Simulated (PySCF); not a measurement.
This PySCF input asks for the NMR shieldings of `CSC[SiH2][Se]C1CC1`, C5H12SSeSi; the geometry comes from GFN2-xTB.

```python
import basis_set_exchange as bse
import numpy as np
from pyscf import gto, dft
from pyscf.prop import nmr

atoms = """
C     4.078401   -0.253292   -0.066405
S     3.248293    0.128944   -1.631570
C     1.768891   -0.915205   -1.466182
Si    0.504777   -0.055856   -0.345375
Se   -1.199400   -1.527672   -0.023375
C    -2.284704   -0.292211    1.013569
C    -3.774422   -0.401748    0.971265
C    -3.089673    0.753606    0.311506
H     4.219134   -1.327872    0.011385
H     3.492089    0.118594    0.768434
H     5.041569    0.245179   -0.096710
H     2.084744   -1.896113   -1.115594
H     1.381538   -1.026749   -2.476702
H     1.073739    0.280634    0.964763
H     0.022367    1.165140   -0.990646
H    -1.810412   -0.040683    1.954134
H    -4.209066   -1.157234    0.333152
H    -4.324375   -0.233141    1.885539
H    -3.069224    0.772675   -0.767988
H    -3.159413    1.731672    0.763764
"""
names = dict.fromkeys(["C", "S", "Si", "Se", "H"], "pcSseg-1")
basis = {el: gto.basis.parse(bse.get_basis(n, elements=[el], fmt="nwchem")) for el, n in names.items()}
mol = gto.M(atom=atoms, basis=basis, charge=0, verbose=0)
mf = dft.RKS(mol, xc="PBE0")
mf.grids.level = 2
mf.grids.alignment = dft.numint.BLKSIZE   # the property module wants whole blocks of grid points
mf.conv_tol = 1e-9
mf.kernel()

calc = nmr.RKS(mf)   # GIAO
C = mf.mo_coeff
Co = C[:, mf.mo_occ > 0]
resp = mf.gen_response(singlet=True, hermi=2)
def vind(x):   # induced exchange potential for any number of trial vectors
    d = np.einsum("pi,xij,qj->xpq", C, 2 * x.reshape(-1, C.shape[1], Co.shape[1]), Co, optimize=True)
    return np.einsum("xpq,pi,qj->xij", resp(d - d.transpose(0, 2, 1)), C, Co, optimize=True).ravel()
mo1, _ = nmr.rhf.solve_mo1(calc, with_cphf=vind)
sigma = calc.kernel(mo1)
for i, s in enumerate(sigma):   # ppm
    print("%2d %-2s %9.2f" % (i, mol.atom_pure_symbol(i), np.trace(s) / 3))
```

**Question.** What are the results?

**Answer.** 
```
 0 C     164.16
 1 S     586.13
 2 C     169.19
 3 Si    392.26
 4 Se   1896.05
 5 C     172.90
 6 C     178.05
 7 C     174.80
 8 H      29.82
 9 H      29.14
10 H      29.74
11 H      30.10
12 H      29.68
13 H      26.76
14 H      26.95
15 H      29.96
16 H      31.07
17 H      30.86
18 H      31.23
19 H      30.79
```

These numbers come from an equivalent density-fitted implementation of the same equations, which agrees with the script to about 0.01 ppm for H and up to a few tenths of a ppm for heavy atoms, so last digits may differ.

Relativistic effects, spin–orbit coupling among them, are left out; they matter for Se and for the light atoms bonded to it.

Size and cost of the density-fitted run: 234 basis functions, 86 s wall time on 1 thread of an Arm Neoverse N1, shared host; peak memory 1 GiB.
